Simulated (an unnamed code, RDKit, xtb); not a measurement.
Species: sum formula H₄Si₂OCl₂, charge 0, multiplicity 1. SMILES: [SiH3]O[SiH](Cl)Cl

Atoms: Si1, O2, Si3, Cl4, Cl5, H6, H7, H8, H9. Bonds: Si1-O2, Si1-H6, Si1-H7, Si1-H8, O2-Si3, Si3-Cl4, Si3-Cl5, Si3-H9.

Optimised bond lengths (Å) and angles (degrees) at several levels: MMFF94 with RDKit; GFN2-xTB with xtb; PBE0/def2-TZVP with the unnamed code.

```
coordinate  MMFF94  GFN2-xTB  PBE0/def2-TZVP
----------  ------  --------  --------------
Si1-O2         [?]     1.635           1.648
Si1-H6         [?]     1.458           1.481
Si1-H7         [?]     1.460           1.483
O2-Si3         [?]     1.605           1.607
Si3-Cl4        [?]     2.002           2.040
Si3-H9         [?]     1.447           1.468
O2-Si1-H6      [?]     102.7           107.3
O2-Si1-H7      [?]     106.8           109.6
O2-Si1-H8      [?]     106.8           109.6
H6-Si1-H7      [?]     113.7           110.2
H7-Si1-H8      [?]     112.3           109.9
```

Problem. What belongs in the gaps?

Solution. 
- Si1-O2, MMFF94: 1.648
- Si1-H6, MMFF94: 1.482
- Si1-H7, MMFF94: 1.481
- O2-Si3, MMFF94: 1.643
- Si3-Cl4, MMFF94: 2.039
- Si3-H9, MMFF94: 1.483
- O2-Si1-H6, MMFF94: 109.1
- O2-Si1-H7, MMFF94: 109.7
- O2-Si1-H8, MMFF94: 109.7
- H6-Si1-H7, MMFF94: 109.2
- H7-Si1-H8, MMFF94: 109.9
